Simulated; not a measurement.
`CNCSC` + `C#C[SiH](O)F` → `C#C[SiH](F)OC` + `CNCS`  (substitution at a C–S bond)

Isolated molecules relaxed with PBE0-D4/def2-TZVP; ΔE leaves out vibrations. CBS: MP2 limit from def2 TZ/QZ plus the TZ coupled-cluster correction, frozen cores. DFT in def2-TZVPP. B3LYP here is the variant with VWN-RPA as its local correlation; programs differ in this. One conformer a species, not always the lowest.

```json
{"level": "PBE-D4", "ΔE (eV)": "0.62"}
{"level": "r2SCAN", "ΔE (eV)": "0.62"}
{"level": "B3LYP", "ΔE (eV)": "0.53"}
{"level": "CCSD(T)/def2-TZVPP", "ΔE (eV)": "0.56"}
{"level": "HF/def2-QZVPP", "ΔE (eV)": "0.42"}
{"level": "SCS-MP2/def2-QZVPP", "ΔE (eV)": "0.59"}
{"level": "HF/CBS(def2)", "ΔE (eV)": "0.42"}
{"level": "CCSD/CBS(def2)", "ΔE (eV)": "0.57"}
```

**Question.** What does CCSD(T)/CBS give? (Estimate.)

**Answer.** The calculation gave: +0.60 eV. The listed levels differ from it by 0.02, 0.02, -0.07, -0.04, -0.18, -0.01, -0.18, -0.03 eV.

Largest T1 diagnostic among the species: 0.013.

In def2-TZVPP, CCSD(T) changes the Hartree–Fock value by +0.13 eV (the triples alone add +0.03 eV) and MP2 changes it by +0.21 eV.

CCSD(T)/CBS has its own doubt, a few kJ/mol and more with outer-core shells, so smaller differences from it don't rank the levels.

Wall times of runs on species here (8 to 14 atoms): PBE-D4/def2-TZVPP single point (4 runs), 2.8 to 4 s each; CCSD(T)/def2-TZVPP single point (4 runs), 2.1 to 5.2 min each. They ran on 2 to 4 threads of various AMD EPYC and Arm Neoverse processors. The hosts were shared with other jobs. The program was a development build.
